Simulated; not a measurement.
cis-Ni(mmp)2 (C10H22NiO4), relaxed as a singlet with RKS r2SCAN-D4/def2-SVP, starting from the GFN2-xTB geometry. Force threshold 0.03 eV/Å.

The restricted singlet is unstable towards broken spin symmetry in Hartree–Fock (as tested in another run); at r2SCAN-D4/def2-SVP this wasn't settled. At PBE0-D4/def2-TZVP a triplet of charge 0 lies 0.12 eV below the restricted singlet, each at its own geometry.

Start:

| atom | x (Å) | y (Å) | z (Å) |
| --- | --- | --- | --- |
| Ni1 | -0.0554 | 0.0354 | 0.0685 |
| O2 | -0.6521 | 1.7108 | 0.4166 |
| C3 | 0.4629 | 2.5178 | 0.3356 |
| C4 | 1.5376 | 2.0800 | 1.3567 |
| C5 | 0.0548 | 3.9755 | 0.6003 |
| C6 | 1.0479 | 2.3891 | -1.1008 |
| O7 | 1.0993 | 0.9929 | -1.3794 |
| C8 | 1.2583 | 0.7145 | -2.7483 |
| H9 | 1.1313 | 2.1910 | 2.3579 |
| H10 | 1.7618 | 1.0127 | 1.1990 |
| H11 | 2.4471 | 2.6691 | 1.2582 |
| H12 | -0.3494 | 4.0485 | 1.6046 |
| H13 | -0.7189 | 4.2723 | -0.1020 |
| H14 | 0.9116 | 4.6369 | 0.5006 |
| H15 | 2.0524 | 2.8238 | -1.1955 |
| H16 | 0.3699 | 2.8792 | -1.8111 |
| H17 | 1.2347 | -0.3668 | -2.8759 |
| H18 | 2.2188 | 1.1047 | -3.1093 |
| H19 | 0.4516 | 1.1614 | -3.3420 |
| O20 | -0.9247 | -0.7134 | 1.4718 |
| C21 | -1.5459 | -1.8323 | 0.9590 |
| C22 | -2.5278 | -1.4500 | -0.1719 |
| C23 | -2.3029 | -2.5536 | 2.0853 |
| C24 | -0.4478 | -2.7707 | 0.3797 |
| O25 | 0.3997 | -1.9415 | -0.4100 |
| C26 | 1.6341 | -2.5458 | -0.7063 |
| H27 | -3.3026 | -0.8110 | 0.2418 |
| H28 | -1.9820 | -0.8702 | -0.9336 |
| H29 | -2.9770 | -2.3305 | -0.6268 |
| H30 | -3.0629 | -1.8863 | 2.4785 |
| H31 | -1.6153 | -2.7999 | 2.8892 |
| H32 | -2.7691 | -3.4618 | 1.7124 |
| H33 | -0.8580 | -3.5797 | -0.2402 |
| H34 | 0.1303 | -3.2024 | 1.2067 |
| H35 | 2.2371 | -1.8251 | -1.2569 |
| H36 | 1.4836 | -3.4428 | -1.3210 |
| H37 | 2.1672 | -2.8317 | 0.2085 |

| step | energy (eV) | largest force component (eV/Å) | SCF passes |
| --- | --- | --- | --- |
| 1 | -59931.2493 | 0.769 | 25 |
| 2 | -59931.4381 | 0.434 | 22 |
| 3 | -59931.5425 | 0.203 | 26 |
| 4 | -59931.5743 | 0.177 | 22 |
| 5 | -59931.5978 | 0.162 | 22 |
| 6 | -59931.6088 | 0.108 | 22 |
| 7 | -59931.6122 | 0.055 | 23 |
| 8 | -59931.6127 | 0.025 | 23 |

Force components are those of the run's own axes.

End:

```xyz
37

Ni   -0.073    0.046    0.088
O    -0.471    1.732    0.596
C     0.667    2.509    0.396
C     1.814    2.087    1.334
C     0.299    3.976    0.632
C     1.074    2.311   -1.070
O     1.076    0.872   -1.276
C     0.791    0.498   -2.619
H     1.447    2.115    2.371
H     2.118    1.049    1.119
H     2.698    2.741    1.243
H    -0.008    4.098    1.681
H    -0.556    4.252   -0.004
H     1.142    4.656    0.428
H     2.071    2.701   -1.347
H     0.300    2.752   -1.722
H     0.780   -0.599   -2.660
H     1.571    0.892   -3.292
H    -0.196    0.884   -2.929
O    -1.139   -0.713    1.331
C    -1.653   -1.885    0.782
C    -2.592   -1.593   -0.402
C    -2.400   -2.645    1.880
C    -0.446   -2.709    0.317
O     0.372   -1.789   -0.455
C     1.758   -2.112   -0.428
H    -3.373   -0.894   -0.067
H    -2.035   -1.100   -1.217
H    -3.068   -2.506   -0.801
H    -3.252   -2.035    2.216
H    -1.736   -2.801    2.744
H    -2.780   -3.619    1.529
H    -0.678   -3.583   -0.319
H     0.135   -3.028    1.200
H     2.287   -1.342   -1.005
H     1.922   -3.104   -0.883
H     2.136   -2.113    0.609
```

By distances, no bond broke or formed. The bond that changes most is Ni1–O7, from 2.08 to 1.97 Å (atoms count from 1).

No frequencies were taken in this run, so the end may be a saddle point.

It took 31 s on 2 threads of AMD EPYC 7R13 on a shared host and a share (18 GiB) of an NVIDIA H100 80GB HBM3.
